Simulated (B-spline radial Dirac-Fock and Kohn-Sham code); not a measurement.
**X-ray scattering factor of Ar⁹⁺**

System: the Ar⁹⁺ ion in the configuration [He] 2s2 2p5.

The computed values come from an atomic code on a B-spline grid: relativistic Hartree-Fock (Dirac-Fock) wave functions, averaged over the configuration. f₀ is the Fourier transform of the spherical electron density, S the Waller-Hartree incoherent function, and s = sin θ/λ.

| s (Å⁻¹) | f₀ | S |
| --- | --- | --- |
| 0 | 9.000 | 0.000 |
| 0.03 | 8.992 | 0.009 |
| 0.04 | 8.986 | 0.017 |
| 0.05 | 8.978 | 0.026 |
| 0.07 | 8.958 | 0.051 |
| 0.08 | 8.945 | 0.067 |
| 0.11 | 8.896 | 0.126 |
| 0.14 | 8.832 | 0.202 |
| 0.17 | 8.754 | 0.296 |
| 0.22 | 8.593 | 0.487 |
| 0.28 | 8.354 | 0.768 |
| 0.36 | 7.968 | 1.214 |
| 0.46 | 7.402 | 1.851 |
| 0.58 | 6.649 | 2.667 |
| 0.74 | 5.617 | 3.728 |
| 0.94 | 4.430 | 4.869 |
| 1.2 | 3.223 | 5.950 |
| 1.53 | 2.257 | 6.786 |
| 1.95 | 1.648 | 7.373 |
| 2.48 | 1.317 | 7.825 |
| 3.15 | 1.085 | 8.231 |
| 4.01 | 0.838 | 8.578 |
| 5.11 | 0.576 | 8.814 |

f₀ starts at the number of electrons, 9, and has fallen to half at s ≈ 0.93 Å⁻¹. The sum of ⟨r²⟩ over the electrons is 1.180 bohr².
